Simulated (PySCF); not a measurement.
The aim was a calculation of C$_{4}$H$_{10}$S, charge -1, doublet, at the geometry of the source list (a state made from the parent by changing its charge; the spin is typed, not shown lowest) (in this run its highest filled SCF level lies above zero, so its values depend strongly on the basis, on diffuse functions most of all) with CCSD/STO-3G run with PySCF.

Input for PySCF:
```python
from pyscf import gto, scf, cc

mol = gto.M(
    atom='''
C     2.56440000   -0.11540000    0.11420000
C     1,11170000    0.17840000   -0.20530000
S     0.05090000   -0.28100000    1.21340000
C    -1.54800000    0.38980000    0.64800000
C    -2.16230000   -0.41070000   -0.48500000
H     2.88150000    0.44890000    0.98760000
H     3.19280000    0.15800000   -0.73070000
H     2.69680000   -1.17380000    0.32360000
H     0.95740000    1.24240000   -0.39360000
H     0.78340000   -0.39760000   -1.07100000
H    -1.38760000    1.43110000    0.36450000
H    -2.18300000    0.35660000    1.53280000
H    -2.26390000   -1.45350000   -0.19480000
H    -1.54650000   -0.35710000   -1.37980000
H    -3.14760000   -0.01590000   -0.72410000
''',
    basis='sto-3g',
    charge=-1,
    spin=1,
    verbose=4,
)

mf = scf.UHF(mol)
mf.kernel()

mycc = cc.CCSD(mf)
mycc.kernel()
print('E(CCSD) = %.10f' % mycc.e_tot)
mf.analyze()
```

It wrote (shortened):

```
pop of  2 S 3px       0.57345 | 0.47566
pop of  2 S 3py       0.91229 | 0.89514
pop of  2 S 3pz       0.91704 | 0.77025
pop of  3 C 1s        0.99990 | 0.99990
pop of  3 C 2s        0.52996 | 0.53567
pop of  3 C 2px       0.55120 | 0.56780
pop of  3 C 2py       0.49937 | 0.50411
pop of  3 C 2pz       0.47827 | 0.48231
pop of  4 C 1s        0.99989 | 0.99989
pop of  4 C 2s        0.50823 | 0.50793
pop of  4 C 2px       0.50528 | 0.50433
pop of  4 C 2py       0.51546 | 0.51452
pop of  4 C 2pz       0.52630 | 0.52195
pop of  5 H 1s        0.52400 | 0.46762
pop of  6 H 1s        0.52775 | 0.47873
pop of  7 H 1s        0.52423 | 0.46787
pop of  8 H 1s        0.98621 | 0.14077
pop of  9 H 1s        0.98436 | 0.15052
pop of  10 H 1s        0.50991 | 0.50620
pop of  11 H 1s        0.51378 | 0.51151
pop of  12 H 1s        0.49377 | 0.49427
pop of  13 H 1s        0.48787 | 0.48995
pop of  14 H 1s        0.50499 | 0.50587
In total            26.00000 | 25.00000
 ** Mulliken atomic charges   ( Nelec_alpha | Nelec_beta ) **
charge of  0C =     -0.04634  (     2.47991      3.56643 )
charge of  1C =     -0.00000  (     3.00000      3.00000 )
charge of  2S =     -0.43121  (     8.34937      8.08184 )
charge of  3C =     -0.14848  (     3.05869      3.08979 )
charge of  4C =     -0.10378  (     3.05515      3.04862 )
charge of  5H =      0.00838  (     0.52400      0.46762 )
charge of  6H =     -0.00648  (     0.52775      0.47873 )
charge of  7H =      0.00789  (     0.52423      0.46787 )
charge of  8H =     -0.12697  (     0.98621      0.14077 )
charge of  9H =     -0.13488  (     0.98436      0.15052 )
charge of  10H =     -0.01611  (     0.50991      0.50620 )
charge of  11H =     -0.02529  (     0.51378      0.51151 )
charge of  12H =      0.01196  (     0.49377      0.49427 )
charge of  13H =      0.02217  (     0.48787      0.48995 )
charge of  14H =     -0.01086  (     0.50499      0.50587 )

WARN: System has nonzero charge -1; the dipole moment is origin-dependent.
Location of origin: [0. 0. 0.]

Dipole moment(X, Y, Z, Debye): -0.12884,  0.21105, -2.73894
```

### Question
Diagnose this run.

### Answer
A coordinate of atom 2 has a decimal comma. The run doesn't converge: `UCCSD not converged`. Mend: use a decimal point.
```diff
-C     1,11170000    0.17840000   -0.20530000
+C     1.11170000    0.17840000   -0.20530000
```
The mended run converges to -548.52222 Eh.
